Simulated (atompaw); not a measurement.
Co (Z = 27): PAW (atompaw) pseudisation with PBE, scalar-relativistic reference atom.

The input file (atompaw 4.2.0.5):

```
Co 27
GGA-PBE scalarrelativistic loggrid 1500 logderivrange -10 5 376
4 4 3 0 0 0
4 0 0
4 1 0
3 2 6
0 0 0
c
c
c
v
c
v
v
v
2
2.05 1.80 1.70 1.35
y
-1.65
n
n
y
-2.1
n
custom polynom vanderbiltortho besselshape
3 0 ultrasoft
2.05
2.05
0.90
1.45
2.05
0.90
PWSCFOUT
UPFDX 0.0125d0 UPFXMIN -7.d0 UPFZMESH 27.d0
END
```

Command:

```bash
atompaw < Co.input > Co.log
```

Resulting log (summary file):

```
Completed calculations for Co (AE)

 Exchange-correlation type: GGA, Perdew-Burke-Ernzerhof

 Radial integration grid is logarithmic
 r0 =   3.0804019E-04 h =   8.3170852E-03   n =      1500 rmax =   8.0000000E+01

 Scalar relativistic calculation

 AEatom converged in  22 iterations
   nz     =  27.00
   delta  =       1.852436060860E-17

 All Electron Orbital energies:
  n  l      occupancy      energy
  1  0      2.0000000E+00 -5.6096325E+02
  2  0      2.0000000E+00 -6.8964391E+01
  3  0      2.0000000E+00 -1.0344767E+01
  4  0      0.0000000E+00 -2.3813062E+00
  2  1      6.0000000E+00 -5.9477490E+01
  3  1      6.0000000E+00 -7.6263817E+00
  4  1      0.0000000E+00 -1.8232528E+00
  3  2      6.0000000E+00 -3.3196475E+00

 Total energy
   Total                    :    -2781.75814555854549

 ---
 Completed calculations for Co (SC)

 Exchange-correlation type: GGA, Perdew-Burke-Ernzerhof

 Radial integration grid is logarithmic
 r0 =   3.0804019E-04 h =   8.3170852E-03   n =      1500 rmax =   8.0000000E+01

 Scalar relativistic calculation

 SCatom converged in   1 iterations
   nz     =  27.00
   delta  =       3.931680951826E-17

 Valence Electron Orbital energies:
  n  l      occupancy      energy
   4  0      0.0000000E+00 -2.3813062E+00
   3  1      6.0000000E+00 -7.6263817E+00
   4  1      0.0000000E+00 -1.8232528E+00
   3  2      6.0000000E+00 -3.3196475E+00

 Total energy
   Total                    :    -2781.75814555049283
   Valence                  :     -299.57565646246616

 PAW parameters:
       lmax =            2
         rc =    2.0592944150529098
        irc =         1060
   rc_shape =    1.8026697348837382
    rc_vloc =    1.7006982661802590
    rc_core =    1.3585690904440262
   Vloc: Non norm-conserving form with l= 3;e=   0.0000E+00
   Projector type: polynomial pseudization + Vanderbilt ortho.
   Bessel compensation charge shape zeroed at   1.8027E+00

 Number of basis functions     6
 No.   n  nodes  l      Energy         Cp coeff         Occ
  1    4    3    0   -0.2381306E+01  0.3031797E+03  0.0000000E+00
  2  999    4    0   -0.1650000E+01  0.8757049E+02  0.0000000E+00
  3    3    1    1   -0.7626382E+01  0.6843425E-01  0.6000000E+01
  4    4    2    1   -0.1823253E+01  0.8880433E+01  0.0000000E+00
  5    3    0    2   -0.3319647E+01 -0.1824598E+01  0.6000000E+01
  6  999    1    2   -0.2100000E+01 -0.1760911E+00  0.0000000E+00

 Eigenvalues of overlap operator (in the basis of projectors):
    1        2.13810737E-01
    2        3.71286813E-01
    3        6.91402965E-01
    4        2.31397558E+01
    5        7.06819437E+02
    6        1.37887015E+03

 Orbital leakage outside PAW augmentation regions
   orb  is_core?  %out_of_sphere
   1 0    T          -0.00
   2 0    T           0.00
   3 0    T           0.10
   4 0    F          54.13
   2 1    T           0.00
   3 1    F           0.30
   4 1    F          69.11
   3 2    F           3.08

 Summary of PAW energies
   Total valence energy     :   -299.57567342239349
   Smooth energy            :     51.38141961471038
   One center               :   -350.95709303710390
   Smooth kinetic           :     61.97650281956118
   Vloc energy              :    -10.66992111591490
   Smooth exch-corr         :    -13.04045325497151
   One-center xc            :   -103.54814914882348
```

Note: ghost state, extra bound levels that the all-electron valence spectrum of the same l lacks: s at -177.5 eV. A true bound ghost makes a file unfit for plane-wave use.

The run took about 2.5 s on one core of a shared server CPU.
